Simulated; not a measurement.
Values are calculated unless marked as measured or tabulated.
Zn21+, 9 electrons, occupied as [He] 2s1 2p5 3p1 (not the ground configuration).

Code: a radial shooting solver on a logarithmic mesh with Libxc functionals. Model: scalar-relativistic Kohn-Sham, LDA (Slater exchange, Perdew-Wang correlation), spin-polarised, spherical densities, point nucleus; open shells are filled with parallel spins first.

Energy parts (eV):
part                      energy
total                 -39472.504
kinetic                40190.845
electron-nucleus      -84562.442
Hartree                 5957.624
exchange-correlation   -1058.530

Orbitals (lengths in bohr, moments of r in powers of bohr; r(max) is where P^2 peaks):
| orbital | occ. | eigenvalue (eV) | r(max) | <1/r> | <r> |
|---|---|---|---|---|---|
| 1s up | 1 | -10576.66 | 0.03293 | 30.22 | 0.05029 |
| 1s down | 1 | -10563.06 | 0.03293 | 30.23 | 0.05027 |
| 2s up | 1 | -2103.981 | 0.1854 | 6.853 | 0.2179 |
| 2s down | 0 | -2083.253 | 0.1856 | 6.837 | 0.2183 |
| 2p up | 3 | -1973.475 | 0.1477 | 6.716 | 0.1890 |
| 2p down | 2 | -1951.970 | 0.1478 | 6.708 | 0.1893 |
| 3s up | 0 | -834.3041 | 0.5020 | 2.786 | 0.5292 |
| 3s down | 0 | -819.7614 | 0.5034 | 2.773 | 0.5319 |
| 3p up | 1 | -793.2487 | 0.4814 | 2.722 | 0.5112 |
| 3p down | 0 | -778.7522 | 0.4826 | 2.711 | 0.5138 |
| 3d up | 0 | -742.0655 | 0.3833 | 2.610 | 0.4511 |
| 3d down | 0 | -726.9808 | 0.3844 | 2.597 | 0.4538 |
| 4p up | 0 | -424.4604 | 0.9849 | 1.480 | 0.9722 |
| 4p down | 0 | -419.1311 | 0.9953 | 1.461 | 0.9835 |
| 4f up | 0 | -395.0863 | 0.7180 | 1.393 | 0.8099 |
| 4f down | 0 | -386.5449 | 0.7328 | 1.367 | 0.8263 |

The highest occupied level is 3p up at -793.25 eV. The configuration is held as typed, so some empty levels lie below it. Summed over all electrons, <r^2> = 0.5806 bohr^2, which gives a Langevin (diamagnetic) susceptibility term of -0.46 x 10^-6 cm^3/mol. Spin moment in Bohr magnetons: 3. The density falls to 0.001 e/bohr^3 at r = 1.19 bohr.

The run behind this took 0.14 s of wall time on one thread (processor not recorded).
